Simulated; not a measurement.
The numbers below are computed, except where a source is named.
He II, configuration 1s1. Level of theory: Dirac Kohn-Sham, PBE, spin-unpolarised, spherical densities, point nucleus (a radial shooting solver on a logarithmic mesh with Libxc functionals).

Normalised radial functions P(r) = r R(r) (large component), r in bohr:

```
   r/bohr * 1s1/2 (the largest magnitude, 1.01, reaches the edge; | marks zero)
  0.03394 |         *
  0.03951 |          *
  0.04637 |            *
  0.05398 |              *
  0.06284 |                *
  0.07316 |                  *
  0.08517 |                     *
  0.09915 |                       *
   0.1154 |                          *
   0.1355 |                              *
   0.1577 |                                 *
   0.1836 |                                     *
   0.2137 |                                         *
   0.2488 |                                            *
   0.2896 |                                               *
   0.3372 |                                                  *
   0.3957 |                                                     *
   0.4606 |                                                      *
   0.5363 |                                                      *
   0.6243 |                                                     *
   0.7268 |                                                  *
   0.8461 |                                              *
    0.985 |                                         *
    1.156 |                                   *
    1.346 |                            *
    1.567 |                      *
    1.824 |               *
    2.123 |          *
    2.472 |      *
    2.877 |   *
```

1s1/2: eigenvalue -39.130 eV, 0 radial nodes, <r> = 0.784 bohr, 90 % of the charge inside 1.41 bohr.

Time and hardware: the run behind this took 0.02 s of wall time on one thread (processor not recorded).
